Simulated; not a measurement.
A set of 12 reactions (substitution), with CCSD(T)/CBS values in kJ/mol:

```json
{"reaction": "`CCCC` + HBr → `CCBr` + `CC`", "ΔE": "8.4"}
{"reaction": "`CCB(O)OC` + `NC(O)(O)F` → `COC(N)(O)F` + `CCB(O)O`", "ΔE": "-9.1"}
{"reaction": "`C[O][In]([NH2])[NH2]` + `[CH3][Y]([OH])[F]` → `C[O][Y]([CH3])[F]` + `[NH2][In]([NH2])[OH]`", "ΔE": "-8.1"}
{"reaction": "`C=CC(=C)CF` + `N#CO` → `N#COCF` + `C=CC=C`", "ΔE": "32.2"}
{"reaction": "`CC(F)CF` + `[SiH3][CH]1[NH][AlH]1` → `C[N]1[AlH][CH]1[SiH3]` + `FCCF`", "ΔE": "39.1"}
{"reaction": "`CC(=O)C(C)C(C)=O` + `BC(O)[SiH3]` → `BC([SiH3])OC` + `CC(=O)CC(C)=O`", "ΔE": "47.8"}
{"reaction": "`CCCC` + H₂Te → `CCC[TeH]` + CH₄", "ΔE": "-16.7"}
{"reaction": "`CC(F)[SiH2]N` + NH₃ → `CC(N)[SiH2]N` + H–F", "ΔE": "-15.8"}
{"reaction": "`FCC(F)I` + `CNBO` → `CNBOCF` + `FCI`", "ΔE": "35.9"}
{"reaction": "`CCCC` + `[OH][In]([OH])[Br]` → `C[O][In]([OH])[Br]` + `CCC`", "ΔE": "62.7"}
{"reaction": "`CCC(C(C)=O)C(C)=O` + `OB(O)[TeH]` → `CC[Te]B(O)O` + `CC(=O)CC(C)=O`", "ΔE": "-9.4"}
{"reaction": "`NCOCO` + CH₃NH₂ → `CNCN` + `OCO`", "ΔE": "-22.7"}
```

Isolated molecules relaxed with PBE0-D4/def2-TZVP; ΔE leaves out vibrations. CCSD(T)/CBS is the MP2 limit (def2-TZVPP, def2-QZVPP) plus CCSD(T) − MP2 in def2-TZVPP, frozen cores. This one scheme is used for every species. DFT in def2-TZVPP. Elements past krypton have def2 core potentials. For Br, I, In, Te, Y outer-core shells are correlated without core-valence functions, which leaves a few kJ/mol of doubt a bond. Scalar relativity is left out up to krypton. One conformer a species, not always the lowest.

Task: Give the mean, mean absolute and largest difference (level minus CCSD(T)/CBS, kJ/mol) for: r2SCAN-D4, PBE0-D4, ωB97X-V, ωB97M-V, PBE, PBE0, HF/def2-TZVPP, MP2/def2-TZVPP, SCS-MP2/def2-TZVPP, CCSD/def2-TZVPP, MP2/def2-QZVPP, HF/CBS(def2), MP2/CBS(def2), CCSD/CBS(def2). (Best estimate.)

Result: Computed: 
```csv
level,mean,mean absolute,largest
r2SCAN-D4,0.1,4.1,13.3
PBE0-D4,-0.2,3.0,7.3
ωB97X-V,0.9,4.5,11.8
ωB97M-V,1.4,3.1,9.4
PBE,-2.3,5.9,13.9
PBE0,-0.4,4.0,9.7
HF/def2-TZVPP,-0.3,9.5,23.3
MP2/def2-TZVPP,-0.7,2.5,-8.1
SCS-MP2/def2-TZVPP,-1.2,1.8,-4.6
CCSD/def2-TZVPP,0.5,3.0,8.8
MP2/def2-QZVPP,-0.7,3.3,-8.7
HF/CBS(def2),-0.4,9.5,23.3
MP2/CBS(def2),-0.5,4.0,-9.1
CCSD/CBS(def2),0.7,0.9,3.4
```

The largest T1 diagnostic in the set is 0.015, for `[NH2][In]([NH2])[OH]` (customary mark 0.02).

CCSD(T)/CBS is a level of theory with its own doubt, and the functionals carry their triple-zeta basis error, so these figures describe this set and don't rank the functionals.

Wall-clock times of runs on species here (2 to 21 atoms): PBE0-D4/def2-TZVPP single point (45 runs), 0.15 to 16 s each on 2 to 8 threads, plus one NVIDIA H100 GPU for 4 of the runs; wB97X-V/def2-TZVPP single point (45 runs), 0.4 to 25 s each on 2 to 8 threads, plus one NVIDIA H100 GPU for 4 of the runs; PBE0-D4/def2-TZVP relaxation (45 runs), 0.76 s to 1.9 min each on 2 to 8 threads, plus one NVIDIA H100 GPU for 6 of the runs; PBE0-D4/def2-TZVP vibrational analysis (29 runs), 1.2 s to 7.2 min each on 2 to 8 threads. They ran on various AMD EPYC, Arm Neoverse and Intel Xeon processors (where recorded). Some hosts and some GPUs were shared, and the program was a development build.
